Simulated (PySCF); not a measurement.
¹⁷O chemical shifts

How the numbers were obtained: GIAO PBE0/pcSseg-1 shieldings, geometry from GFN2-xTB, in PySCF 2.14.0 with density-fitted response routines (equivalent nuclei averaged, no relativistic terms, one computed conformer, no solvent model).

Shieldings were converted by a linear fit to measured shifts: ¹⁷O (scatter 10.7 ppm rms, 12.2 ppm with the 3 outliers that the fit left out vs liquid water, solution or neat liquid). Occasional misses reach two or three times the rms, and more in compound classes unlike the fitted ones.

(1) Give the ¹⁷O shifts of `CC1=C(F)[P@@]1(=O)CO`, `CO[Si]([SiH3])([SiH3])[SiH3]`, `C[Si]([SiH3])([SiH3])[SiH2]O`.

(2) Order these by ¹⁷O shift, lowest first.
A. CC(=O)c1[nH]ncp1
B. CC(=O)C=C=S
C. [SiH3]O[SiH2]C([SiH3])[SiH3]

## Answers

(1) 
```
                                               compound             environment  δ (ppm)
[CH3:1][C:2]1=[C:3]([F:4])[P@@:5]1(=[O:6])[CH2:7][OH:8]          O6: P=O oxygen     75.0
[CH3:1][C:2]1=[C:3]([F:4])[P@@:5]1(=[O:6])[CH2:7][OH:8]      O8: alcohol oxygen    -28.1
                           CO[Si]([SiH3])([SiH3])[SiH3]  oxygen bonded to C, Si    -56.3
                           C[Si]([SiH3])([SiH3])[SiH2]O  oxygen bonded to Si, H    -38.3
```

(2) C (-27.3 ppm, oxygen bonded to 2 Si), A (516.3 ppm, ketone oxygen), B (613.4 ppm, ketone oxygen).

Cost: 6 timed runs behind this (PBE0/pcSseg-1 NMR shielding; inputs of 10 to 18 atoms) took 12 to 57 s of wall time each (median 26 s), on one thread of various Arm Neoverse and Intel Xeon processors. The hosts were shared with other jobs.
